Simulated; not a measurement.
Relaxations of different proposals for one formula. [AsH3]+. Multiplicity 2 throughout.

Calculation: Hartree-Fock/def2-TZVP, unrestricted.

|  | start | first stationary point | final structure | point group | ΔE (kcal/mol) |
|---|---|---|---|---|---|
| A | pyramidal, angles summing to 284° | minimum | same bonds, pyramidal, angles summing to 337° | C3v | 0.0 |
| B | T-shaped | first-order saddle (D3h; trigonal planar; against the end: another conformation or arrangement) | same bonds, pyramidal, angles summing to 337° | C3v | 0.0 |
| C | trigonal planar | first-order saddle (D3h; trigonal planar; against the end: another conformation or arrangement) | same bonds, pyramidal, angles summing to 337° | C3v | 0.0 |

A symmetric start tends to keep its symmetry and may stop on a saddle point; such points were followed down their imaginary modes. ΔE is the electronic energy of the final structure above the lowest one found. Bonds are judged by distance (1.2 times the sum of covalent radii, 1.32 for bridging hydrogen, 1.5 where pieces are held stiffly; atoms across a flat four-ring of two O, N, S or halogen bridges, and doubly bridged s-block atoms, are not joined). An optimiser finds the nearest stationary point, so a lower structure may exist.
